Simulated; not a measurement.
Input and output for trans-PtI2(PMe2H)2 (C₄H₁₄I₂P₂Pt).

```yaml
crystal:
  periodic: [false, false, false]
  atoms:
    - {symbol: Pt, position_ang: [-0.003263, 0.000743, 0.034432]}
    - {symbol: I, position_ang: [2.642346, -0.244149, 0.147255]}
    - {symbol: P, position_ang: [0.234645, 2.301506, 0.032546]}
    - {symbol: C, position_ang: [1.041998, 3.014537, 1.509070]}
    - {symbol: C, position_ang: [1.138238, 2.993001, -1.397634]}
    - {symbol: H, position_ang: [-0.997153, 3.005991, -0.012916]}
    - {symbol: H, position_ang: [0.469388, 2.728527, 2.403559]}
    - {symbol: H, position_ang: [1.095121, 4.111993, 1.439523]}
    - {symbol: H, position_ang: [2.053799, 2.589993, 1.591253]}
    - {symbol: H, position_ang: [2.152092, 2.565422, -1.407636]}
    - {symbol: H, position_ang: [0.624211, 2.696134, -2.323594]}
    - {symbol: H, position_ang: [1.190031, 4.091169, -1.339394]}
    - {symbol: I, position_ang: [-2.646806, 0.245841, -0.109780]}
    - {symbol: P, position_ang: [-0.239102, -2.300293, 0.019871]}
    - {symbol: C, position_ang: [-1.240754, -3.019062, 1.369305]}
    - {symbol: C, position_ang: [-0.935994, -2.989822, -1.522527]}
    - {symbol: H, position_ang: [0.988574, -3.002403, 0.143920]}
    - {symbol: H, position_ang: [-0.802262, -2.729231, 2.335478]}
    - {symbol: H, position_ang: [-1.274240, -4.116870, 1.293040]}
    - {symbol: H, position_ang: [-2.257333, -2.602637, 1.308363]}
    - {symbol: H, position_ang: [-1.937656, -2.559509, -1.672578]}
    - {symbol: H, position_ang: [-0.297300, -2.692969, -2.367356]}
    - {symbol: H, position_ang: [-0.998566, -4.087903, -1.474201]}
basis:
  gaussian: {orbitals: def2-TZVP}
magnetization: {spin_polarized: false, initial_magnetization: 2}
hamiltonian: {xc: {name: PBEsol}, dispersion: d3bjatm}
scf: {omitted_lower_state_checks: [starts]}
output: {forces: true}
```

```sh
$ dft run in.yaml --threads 6 --pin off --events-out ev --progress --plain --max-ram 7833MiB
```

It prints (some lines left out):

```
Functional definition: PBEsol
3006 factors; their error is unknown
mean field evaluation 1: about -42297.8246 eV, gradient 1.1e2 eV
mean field evaluation 2: about -42240.7539 eV, gradient 1.7e2 eV
mean field evaluation 4: about -42320.9421 eV, gradient 4.1e1 eV
mean field evaluation 8: about -42325.0811 eV, gradient 2.2e0 eV
mean field evaluation 16: about -42325.0435 eV, gradient 6.5e-2 eV
mean field evaluation 32: about -42325.0435 eV, gradient 8.7e-5 eV
mean field -42325.04351454 eV, -1555.4166602145 hartree, gradient 4.9e-6 eV, S^2 2.000000; 0 other end points of the search recorded, 0 dependent functions left out
reference -42325.04357892 eV, -1555.4166625803 hartree; 69, 67 occupied and 353, 355 virtual orbitals, 3006 factors
Total energy: -42325.56827227 eV, -1555.4359447052 hartree
Atom 0 at    -0.003263     0.000743     0.034432 Å, force    -0.000140    -0.000350     0.008131 eV/Å
Atom 1 at     2.642346    -0.244149     0.147255 Å, force     0.901899    -0.063897     0.024188 eV/Å
Atom 2 at     0.234645     2.301506     0.032546 Å, force     0.214362    -0.076309     0.031114 eV/Å
Atom 3 at     1.041998     3.014537     1.509070 Å, force    -0.107128     0.067726    -0.185004 eV/Å
Atom 4 at     1.138238     2.993001    -1.397634 Å, force    -0.121211     0.062398     0.176671 eV/Å
Atom 5 at    -0.997153     3.005991    -0.012916 Å, force    -0.077243     0.132799    -0.007333 eV/Å
Atom 6 at     0.469388     2.728527     2.403559 Å, force    -0.025930    -0.013293     0.003232 eV/Å
Atom 7 at     1.095121     4.111993     1.439523 Å, force     0.039560     0.023973     0.024631 eV/Å
Atom 8 at     2.053799     2.589993     1.591253 Å, force     0.038060    -0.032536    -0.023961 eV/Å
Atom 9 at     2.152092     2.565422    -1.407636 Å, force     0.035361    -0.031804     0.026594 eV/Å
Atom 10 at     0.624211     2.696134    -2.323594 Å, force    -0.025144    -0.013512    -0.006706 eV/Å
Atom 11 at     1.190031     4.091169    -1.339394 Å, force     0.038775     0.022292    -0.021097 eV/Å
Atom 12 at    -2.646806     0.245841    -0.109780 Å, force    -0.903658     0.063432    -0.068340 eV/Å
Atom 13 at    -0.239102    -2.300293     0.019871 Å, force    -0.213027     0.073571     0.007674 eV/Å
Atom 14 at    -1.240754    -3.019062     1.369305 Å, force     0.133409    -0.065538    -0.169118 eV/Å
Atom 15 at    -0.935994    -2.989822    -1.522527 Å, force     0.093371    -0.059092     0.191631 eV/Å
Atom 16 at     0.988574    -3.002403     0.143920 Å, force     0.078383    -0.134610    -0.001834 eV/Å
Atom 17 at    -0.802262    -2.729231     2.335478 Å, force     0.026816     0.013432     0.005980 eV/Å
Atom 18 at    -1.274240    -4.116870     1.293040 Å, force    -0.043472    -0.023093     0.019312 eV/Å
Atom 19 at    -2.257333    -2.602637     1.308363 Å, force    -0.036100     0.033415    -0.028002 eV/Å
Atom 20 at    -1.937656    -2.559509    -1.672578 Å, force    -0.037101     0.029833     0.020713 eV/Å
Atom 21 at    -0.297300    -2.692969    -2.367356 Å, force     0.024406     0.013233    -0.003858 eV/Å
Atom 22 at    -0.998566    -4.087903    -1.474201 Å, force    -0.034249    -0.022071    -0.024617 eV/Å
Dipole moment:     0.000795    -0.000346    -0.011408 e Å
Checks for a lower state left out: starts
```

It took 16 s on 6 threads of Intel Xeon on a shared host, peak host memory 1.4 GiB.

In the def2 sets I, Pt take a core potential; there is no spin–orbit coupling.

With spin_polarized false and unpaired electrons the run is restricted open-shell.
